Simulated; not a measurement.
(H2In-mu-OEt)2 (C₄H₁₄In₂O₂). The state is a triplet with charge 0. Geometry PBE-D4/def2-SVP, that of the neutral singlet; atoms count from 1.

```
atom    x (Å)    y (Å)    z (Å)
 In1   1.2267  -1.3056  -0.0479
  H2   2.7825  -1.3715   0.6957
  H3   0.2821  -2.3364  -1.0786
  O4   1.0156   0.7389  -0.8502
  C5   0.7137   0.9340  -2.2286
  C6   0.8110   2.4052  -2.6077
 In7  -0.2897   1.6340   0.6857
  H8   0.7199   2.5778   1.7187
  H9  -1.8660   1.7995  -0.0246
 O10  -0.1554  -0.4363   1.4336
 C11  -1.3286  -1.1466   1.8136
 C12  -0.9766  -2.4649   2.4897
 H13   1.4356   0.3460  -2.8424
 H14  -0.3038   0.5442  -2.4790
 H15   0.0712   3.0124  -2.0419
 H16   0.6029   2.5535  -3.6861
 H17   1.8216   2.8012  -2.3870
 H18  -1.9193  -0.5168   2.5198
 H19  -1.9906  -1.3372   0.9323
 H20  -1.8898  -3.0057   2.8108
 H21  -0.4237  -3.1340   1.7946
 H22  -0.3394  -2.2917   3.3795
```

In the def2 sets In takes a core potential; there is no spin–orbit coupling. At PBE0-D4/def2-TZVP a singlet of charge 0 lies 5.75 eV below the triplet at the same geometry.

(1) Estimate the Mulliken populations from the PBE0/def2-TZVP orbitals of the program.

(2) Where does the spin sit?

(3) And the Mayer bond orders between bonded heavy atoms (over 0.3)?

Answers

(1) 
```
atom  charge (e)  spin (α − β)
 In1        0.30          0.42
  H2       -0.07          0.00
  H3       -0.07          0.03
  O4       -0.57          0.08
  C5       -0.01         -0.02
  C6       -0.37          0.02
 In7        0.19          0.58
  H8       -0.07          0.05
  H9       -0.07          0.05
 O10       -0.21          0.60
 C11       -0.04         -0.02
 C12       -0.37          0.01
 H13        0.11          0.02
 H14        0.11          0.01
 H15        0.14          0.00
 H16        0.12          0.00
 H17        0.13          0.00
 H18        0.12          0.07
 H19        0.18          0.10
 H20        0.13          0.02
 H21        0.15          0.00
 H22        0.15          0.01
```
Mulliken values and Mayer orders depend strongly on the basis.

(2) Summed by element: In 1.00, H 0.34, O 0.68, C -0.02, of 2 unpaired in all. Largest on single atoms: O10 0.60, In7 0.58, In1 0.42.

(3) In1–O4 0.44 (2.21 Å); In1–In7 0.42 (3.39 Å); O4–C5 0.96 (1.42 Å); O4–In7 0.42 (2.21 Å); C5–C6 1.01 (1.52 Å); O10–C11 0.98 (1.42 Å); C11–C12 1.01 (1.52 Å).
